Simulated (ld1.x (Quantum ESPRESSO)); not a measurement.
## Plane-wave convergence, TM potential for ruthenium (Ru)

ruthenium, norm-conserving Troullier–Martins (Kleinman–Bylander form), made with ld1.x (Quantum ESPRESSO) 7.5 (PBE, scalar-relativistic). Core [Ar] 3d10 4s2, reference 4p6 4d7 5s1 5p0. Waves: 4p (bound): rc 1.75 bohr; 4d (bound): rc 1.95 bohr; 5s (bound): rc 2.50 bohr. Local part: the s channel. Core correction: a·sin(br)/r model core inside 1.30 bohr.

The pseudo-atom Hamiltonian at the reference potential is diagonalised in spherical Bessel functions j_l(qr) that vanish at 20 bohr, with q² up to the cutoff. All-electron valence levels (Ry): 4p -3.4115, 5p -0.0671, 4d -0.3824, 5s -0.3116.

Question: How do the lowest levels (Ry) of each channel move with the cutoff, and are there ghosts?

Answer:

```tsv
cutoff (Ry)	p #1	p #2	p #3	d #1	s #1	s #2	f #1	Σ f·Δε (mRy)
8	-1.8301	-0.0284	0.0687	0.0518	-0.3087	0.0084	0.1082	12530.2
12	-2.7722	-0.0398	0.0632	0.0483	-0.3102	0.0083	0.1082	6852.3
15	-3.1721	-0.0421	0.0622	0.0383	-0.3110	0.0081	0.1082	4381.7
21	-3.3706	-0.0428	0.0619	-0.1679	-0.3115	0.0081	0.1082	1746.2
25	-3.4045	-0.0430	0.0618	-0.2525	-0.3115	0.0081	0.1082	951.5
35	-3.4105	-0.0430	0.0618	-0.3661	-0.3116	0.0081	0.1082	119.7
45	-3.4110	-0.0430	0.0618	-0.3811	-0.3116	0.0081	0.1082	11.6
50	-3.4112	-0.0430	0.0618	-0.3822	-0.3116	0.0081	0.1082	3.0
60	-3.4114	-0.0430	0.0618	-0.3822	-0.3116	0.0081	0.1082	1.0
70	-3.4115	-0.0430	0.0618	-0.3823	-0.3116	0.0081	0.1082	0.6
90	-3.4115	-0.0430	0.0618	-0.3823	-0.3116	0.0081	0.1082	0.1
400	-3.4115	-0.0430	0.0618	-0.3824	-0.3116	0.0081	0.1082	0.0
```

Result: no extra level below or beside the all-electron valence levels (p, d, s, f tested); 10 mRy is reached at 50 Ry and 1 mRy at 70 Ry.

Its largest configuration-test error is -676 meV.

The run behind this took 1.3 s of wall time on one thread (processor not recorded).
